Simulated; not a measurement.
The numbers below are computed, except where a source is named.
Species: La+. Configuration: [Kr] 4d10 5s1 5p6 5d2 6s1 (not the ground configuration). Level of theory: scalar-relativistic Kohn-Sham, PBE, spin-unpolarised, spherical densities, point nucleus (a radial shooting solver on a logarithmic mesh with Libxc functionals).

Radial electron density D(r) = 4 pi r^2 rho(r):

```
   r/bohr * D(r) (the largest magnitude, 97.9, reaches the edge; | marks zero)
 0.001028 | *
 0.001206 | *
 0.001404 |  *
 0.001648 |  *
 0.001918 |   *
 0.002233 |    *
 0.002621 |      *
 0.003051 |        *
  0.00358 |          *
 0.004168 |             *
 0.004891 |                *
 0.005694 |                   *
 0.006629 |                       *
 0.007779 |                           *
 0.009056 |                               *
  0.01063 |                                   *
  0.01237 |                                      *
   0.0144 |                                        *
   0.0169 |                                         *
  0.01968 |                                         *
  0.02309 |                                       *
  0.02688 |                                     *
   0.0313 |                                    *
  0.03673 |                                    *
  0.04275 |                                      *
  0.05017 |                                           *
  0.05841 |                                                *
  0.06854 |                                                     *
   0.0798 |                                                      *
   0.0929 |                                                   *
    0.109 |                                              *
   0.1269 |                                         *
   0.1489 |                                       *
   0.1734 |                                          *
   0.2018 |                                              *
   0.2369 |                                             *
   0.2757 |                                       *
   0.3236 |                            *
   0.3767 |                   *
   0.4421 |                *
   0.5146 |                 *
   0.5991 |                  *
   0.7031 |                 *
   0.8185 |             *
   0.9605 |        *
    1.118 |     *
    1.302 |    *
    1.528 |   *
    1.778 |  *
    2.087 | *
     2.43 | *
    2.828 |*
    3.319 |*
    3.864 *
    4.535 *
    5.279 *
    6.195 *
    7.212 *
    8.396 *
    9.853 *
```

D(r) has 4 maxima, at r = 0.0175, 0.0773, 0.219, 0.609 bohr, and minima at 0.0336, 0.144, 0.446 bohr, inside which lie 1.96, 11.17, 28.90 electrons.

Run time: the run behind this needed 0.12 s (wall time) on one thread (processor not recorded).
